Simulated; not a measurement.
Results of a calculation; reference values are marked as such.
Species: Rb3+. Configuration: [Ar] 3d10 4s2 4p4. Level of theory: Dirac Kohn-Sham, PBEsol, spin-unpolarised, spherical densities, finite nucleus; open shells fill j = l - 1/2 first; Fermi nuclear charge, rms radius 4.2036 fm (a radial shooting solver on a logarithmic mesh with Libxc functionals).

Unscreened Slater integrals over Kohn-Sham orbitals (cm^-1). Large and small components are both included.

F0(4p3/2,4p3/2): 125010
F2(4p3/2,4p3/2): 66234
F0(4p3/2,4p1/2): 126080
G2(4p3/2,4p1/2): 66716
F0(4p3/2,4s1/2): 132520
G1(4p3/2,4s1/2): 89333
F0(4p3/2,3d5/2): 161630
F2(4p3/2,3d5/2): 35875
G1(4p3/2,3d5/2): 11925
G3(4p3/2,3d5/2): 11231
F0(4p1/2,4p1/2): 127190
F0(4p1/2,4s1/2): 133850
G1(4p1/2,4s1/2): 90962
F0(4p1/2,3d5/2): 164180
G3(4p1/2,3d5/2): 11675
F0(4s1/2,4s1/2): 141880
F0(4s1/2,3d5/2): 180280
G2(4s1/2,3d5/2): 15577
F0(3d5/2,3d5/2): 382110
F2(3d5/2,3d5/2): 184760
F4(3d5/2,3d5/2): 116620

The run behind this took 0.13 s (wall time) on one thread (processor not recorded).
